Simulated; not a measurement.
**Cost against result**

The pair of K⁺ (SMILES [K+], atom 1) and CS2 (SMILES S=C=S, atoms 2–4), both closed shells, in one local arrangement (a lower one may exist), relaxed at PBE0-D4/def2-TZVP:

```xyz
4
angstrom
K 0.4716 0.3307 -2.7732
S 1.0708 0.7781 1.2521
C -0.1567 -0.1099 0.9224
S -1.3858 -0.9989 0.5987
```

Interaction energies are counterpoise-corrected; the time is that of the whole pair.

Basis: as named in each row; cores frozen in the correlated methods. The outer core shell of Li, Na, Mg and K is correlated. The def2 sets are not built for correlating such inner shells, so the correlated values are less sure here. B3LYP uses VWN-RPA correlation. Extrapolation: Hartree–Fock as exp(−7.88 √X), correlation as X^−2.97.

Times are rough, for one single point on 2 threads of a shared host (Arm Neoverse V1).

The estimate by CCSD(T) at an estimated basis limit (MP2 extrapolated from triple and quadruple zeta, plus CCSD(T) − MP2 in triple zeta) is -5.34 kcal/mol.

```json
{"method": "PBE-D4", "basis": "def2-TZVPPD", "time (s)": "3", "interaction energy (kcal/mol)": "-8.03", "method less estimate": "-2.69"}
{"method": "revPBE-D4", "basis": "def2-TZVPPD", "time (s)": "3", "interaction energy (kcal/mol)": "-9.89", "method less estimate": "-4.55"}
{"method": "BLYP-D4", "basis": "def2-TZVPPD", "time (s)": "3", "interaction energy (kcal/mol)": "-10.41", "method less estimate": "-5.07"}
{"method": "HSE06-D4", "basis": "def2-TZVPPD", "time (s)": "4", "interaction energy (kcal/mol)": "-7.60", "method less estimate": "-2.26"}
{"method": "PBE0-D4", "basis": "def2-TZVPPD", "time (s)": "4", "interaction energy (kcal/mol)": "-7.64", "method less estimate": "-2.29"}
{"method": "B3LYP-D4", "basis": "def2-TZVPPD", "time (s)": "4", "interaction energy (kcal/mol)": "-9.60", "method less estimate": "-4.26"}
{"method": "r2SCAN-D4", "basis": "def2-TZVPPD", "time (s)": "6", "interaction energy (kcal/mol)": "-5.56", "method less estimate": "-0.22"}
{"method": "B2PLYP", "basis": "def2-TZVPPD", "time (s)": "6", "interaction energy (kcal/mol)": "-4.68", "method less estimate": "0.66"}
{"method": "B97M-V", "basis": "def2-TZVPPD", "time (s)": "10", "interaction energy (kcal/mol)": "-4.94", "method less estimate": "0.40"}
{"method": "MP2", "basis": "def2-QZVPPD", "time (s)": "11", "interaction energy (kcal/mol)": "-5.37", "method less estimate": "-0.02"}
{"method": "wB97X-V", "basis": "def2-TZVPPD", "time (s)": "11", "interaction energy (kcal/mol)": "-5.12", "method less estimate": "0.22"}
{"method": "wB97M-V", "basis": "def2-TZVPPD", "time (s)": "12", "interaction energy (kcal/mol)": "-5.30", "method less estimate": "0.04"}
{"method": "CCSD(T)", "basis": "def2-TZVPPD", "time (s)": "34", "interaction energy (kcal/mol)": "-4.87", "method less estimate": "0.47"}
```

No T1 diagnostic of these runs exceeds 0.020.
